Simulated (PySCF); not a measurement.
C2H8BF2N (SMILES CNC.FBF), singlet, at a GFN2-xTB geometry. Base run: HF/6-31G, polarisability in PySCF.

The PySCF input:
```python
from pyscf import gto, scf
from pyscf.prop import polarizability

mol = gto.M(
    atom='''
B     0.15821246   -0.61014350   -0.82782184
H    -0.35060432   -1.66559223   -1.02874659
F     1.44487790   -0.67256169   -0.36845431
F     0.02989982    0.28299148   -1.86135234
C    -0.07447018    1.43835263    0.73740554
N    -0.68698896    0.14587352    0.42710144
C    -0.78629531   -0.70449773    1.60920414
H    -0.64192902    1.97129702    1.50247088
H     0.94088996    1.26320988    1.08782584
H    -0.02604053    2.03435536   -0.17094511
H    -1.61372686    0.30790033    0.03719496
H    -1.32221239   -0.20036140    2.41608503
H     0.22142675   -0.94910390    1.94084687
H    -1.29834990   -1.62909953    1.35326883
''',
    basis='6-31g',
    verbose=4,
)

mf = scf.RHF(mol)
mf.kernel()
alpha = mf.Polarizability().polarizability()[2, 2]
print('alpha_zz =', alpha)
```

The base was run again with changes. Order these runs by alpha_zz (bohr³), lowest first: basis = 6-31G* | functional = pbe | basis = STO-3G | basis = def2-SVP | functional = camb3lyp | functional = pbe0.

basis = STO-3G (alpha_zz (bohr³) 20.89), functional = camb3lyp (alpha_zz (bohr³) 39.01), basis = 6-31G* (alpha_zz (bohr³) 39.08), basis = def2-SVP (alpha_zz (bohr³) 39.39), functional = pbe0 (alpha_zz (bohr³) 39.55), functional = pbe (alpha_zz (bohr³) 41.31)

Finite-field rows take the second difference of the energy in a field along z; a small field with loose convergence shows SCF noise divided by the square of the field, and a large one adds hyperpolarisability.
